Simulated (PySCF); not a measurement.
**Correlation energy of Ti⁺ (titanium, charge +1)**

[Ar] 3d2 4p1, one real determinant (an excited configuration). Computed with PySCF 2.14 in aug-cc-pVTZ (8s7p5d3f2g, 93 functions), with the non-relativistic Hamiltonian (point nucleus). Frozen: [Ar]; 3 electrons correlated.

| level | correlation energy (mhartree) |
| --- | --- |
| CCSD | -13.57 |
| (T) | -0.41 |
| CCSD(T) | -13.98 |

Diagnostics: T1 = 0.014, D1 = 0.0240, largest double amplitude 0.133.

Task: Is a single reference adequate?

Result: Mostly. T1 lies below 0.03, but a double amplitude of this size points to a near-degeneracy that CCSD handles and MP2 describes poorly.

The reference is one real determinant that mixes LS terms of this configuration.
